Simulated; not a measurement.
Reaction (formal exchange of groups at the Al–Br bond): `[NH2][Al]([OH])[Br]` + `CNC(F)(F)F` → `C[NH][Al]([NH2])[OH]` + `FC(F)(F)Br`

Calculated with an electronic-structure code (gas phase, PBE0-D4/def2-TZVP geometries, no zero-point term in ΔE). CCSD(T)/CBS is the MP2 limit (def2-TZVPP, def2-QZVPP) plus CCSD(T) − MP2 in def2-TZVPP, frozen cores. For Br outer-core shells are correlated without core-valence functions, which leaves a few kJ/mol of doubt a bond. Scalar relativity is left out up to krypton. One conformer a species, not always the lowest.

```csv
species,CCSD(T)/def2-TZVPP energy (Eh)
`[NH2][Al]([OH])[Br]`,-2946.49301
`CNC(F)(F)F`,-432.38324
`C[NH][Al]([NH2])[OH]`,-468.85330
`FC(F)(F)Br`,-2909.96394
```

**Question.** Work out ΔE.

**Answer.** ΔE = (-468.85330) + (-2909.96394) − (-2946.49301) − (-432.38324) = 0.05901 Eh = +1.61 eV. CCSD(T)/CBS gives +1.59 eV.

Largest T1 diagnostic among the species: 0.011.

From PBE to PBE0 (25 % exact exchange), in def2-TZVPP and without D4, ΔE moves by +0.15 eV. In def2-TZVPP, CCSD(T) changes the Hartree–Fock value by −0.29 eV (the triples alone add −0.04 eV) and MP2 changes it by −0.29 eV.

Wall times of runs on species here (5 to 12 atoms): PBE0-D4/def2-TZVPP single point (4 runs), 1.4 to 4.1 s each; PBE0-D4/def2-TZVP vibrational analysis (3 runs), 26 s to 2.9 min each. They ran on 2 to 4 threads of various Arm Neoverse and Intel Xeon processors (where recorded). Some hosts were shared, and the program was a development build.
